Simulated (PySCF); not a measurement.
Ga(H)(Cl)2(SH2) (Cl2GaH3S), SMILES S.[GaH]([Cl])[Cl] (of its parts, which are bonded in the computed structure), neutral, multiplicity 1. Atoms are numbered in the order given.

```xyz
7

Ga     0.5977    -0.3271     0.0000
H      2.1432    -0.2914     0.0000
Cl    -0.4997    -0.8371     1.8098
Cl    -0.4997    -0.8371    -1.8098
S     -0.1051     2.1900     0.0000
H     -1.0003     1.9270     0.9820
H     -1.0003     1.9270    -0.9820
```

Coordinates come from a r2SCAN-D4/def2-SVP optimisation. The structure was generated by enumeration; whether it is a known compound was not checked.

The numbers are results of r2SCAN-D4/def2-SVP in PySCF, not measurements.

Frequencies are harmonic and unscaled.

Computed vibrational spectrum:
```tsv
mode	ν (cm⁻¹)	IR (km/mol)	Raman (Å⁴/amu)	depolarisation	moving atoms (share of kinetic energy)
1	83	15.6	1.5	0.75	H 84 %, Cl 12 %
2	101	5.0	0.2	0.75	S 38 %, Cl 36 %, H 19 %
3	121	10.2	1.6	0.75	Cl 60 %, S 22 %, Ga 13 %
4	138	11.8	2.1	0.72	Cl 57 %, Ga 33 %
5	179	26.5	0.8	0.09	S 61 %, Ga 36 %
6	377	19.3	13.4	0.04	Cl 64 %, H 17 %, Ga 15 %
7	399	82.6	3.0	0.75	Cl 50 %, Ga 29 %, H 20 %
8	424	28.8	9.0	0.74	H 73 %, Cl 14 %, Ga 9 %
9	469	4.8	8.1	0.75	H 77 %, Ga 11 %, Cl 11 %
10	555	143.3	11.7	0.72	H 97 %
11	613	90.1	13.9	0.75	H 97 %
12	1173	0.1	13.9	0.74	H 97 %
13	2049	119.2	190.3	0.17	H 99 %
14	2667	14.4	90.0	0.04	H 97 %
15	2691	18.2	48.9	0.75	H 97 %
```
